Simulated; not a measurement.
Consider the ligand exchange at a Zn–N bond: `[NH2][Zn][N]([SiH3])[SiH3]` + `OCF` → `[NH2][Zn][O]CF` + `[SiH3]N[SiH3]`.

Computed with an electronic-structure code on PBE0-D4/def2-TZVP structures; ΔE is electronic, products minus reactants. CBS: MP2 limit from def2 TZ/QZ plus the TZ coupled-cluster correction, frozen cores. This one scheme is used for every species. Scalar relativity is left out up to krypton. Each species was taken in one conformer, which may not be the lowest.

```json
{"level": "MP2/def2-SVP", "ΔE (kJ/mol)": "-9.7"}
{"level": "MP2/CBS(def2)", "ΔE (kJ/mol)": "-5.6"}
```

Task: What does CCSD(T)/CBS give? (Estimate.)

Result: The calculation gave: -9.9 kJ/mol. The listed levels differ from it by 0.2, 4.3 kJ/mol.

Largest T1 diagnostic among the species: 0.015.

The D4 term adds +6.3 kJ/mol with B3LYP and +3.7 kJ/mol with PBE0; it sums over pairs of atoms, weighted by their polarisabilities, and B3LYP, whose exchange is more repulsive, gets the larger term. Leaving LDA and LC-ωPBE aside and taking each functional with its dispersion term where it has one, the values, not all of them listed here, spread over 9.0 kJ/mol, from B97M-V to HSE06-D4. LDA lies +4.8 kJ/mol from PBE without D4. In def2-TZVPP, CCSD(T) changes the Hartree–Fock value by +16.0 kJ/mol (the triples alone add +2.5 kJ/mol) and MP2 by +20.3 kJ/mol.

CCSD(T)/CBS has its own doubt, a few kJ/mol, so smaller differences from it don't rank the levels.

B3LYP here is the variant with VWN-RPA as its local correlation; programs differ in this.

Wall-clock times of runs on species here (6 to 13 atoms): HSE06-D4/def2-TZVPP single point, 1 s on 2 threads; PBE0-D4/def2-TZVP vibrational analysis (4 runs), 24 s to 5.3 min each on 2 to 4 threads, plus one NVIDIA H100 GPU for one of the runs. They ran on AMD EPYC 7R13 or Arm Neoverse V1 (where recorded). Some hosts and some GPUs were shared with other jobs. The program was a development build.
